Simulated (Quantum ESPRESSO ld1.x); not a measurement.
Results of a calculation; reference values are marked as such.
Question: The aim is neutral osmium in [Xe] 4f14 5d6 6s2. This ld1.x (Quantum ESPRESSO 7.5) run was made with `OMP_NUM_THREADS=1 ld1.x < ld1.in > ld1.out`. Can the result be used? Name any fault.

```
 &input
    zed=104.0,
    iswitch=1,
    rel=0,
    dft='PW',
    config='[Xe] 4f14 5d6 6s2',
    prefix='ld1',
    max_out_wfc=37,
    file_charge='ld1.rho',
 /
```

Output (excerpt):

```
     Program LD1 v.7.5 starts

 %%%%%%%%%%%%%%%%%%%%%%%%%%%%%%%%%%%%%%%%%%%%%%%%%%%%%%%%%%%%%%%%%%%%%%%%%%%%%%
     Error in routine ld1_readin (1):
     wrong nuclear charge zed: 104.00
 %%%%%%%%%%%%%%%%%%%%%%%%%%%%%%%%%%%%%%%%%%%%%%%%%%%%%%%%%%%%%%%%%%%%%%%%%%%%%%

     stopping ...
```

Answer: No (refused). The line at issue: zed=104.0. The program stops in ld1_readin with "wrong nuclear charge zed: 104.00": zed must lie above 0 and at most 103. The sound input gives -16286.2635 hartree.
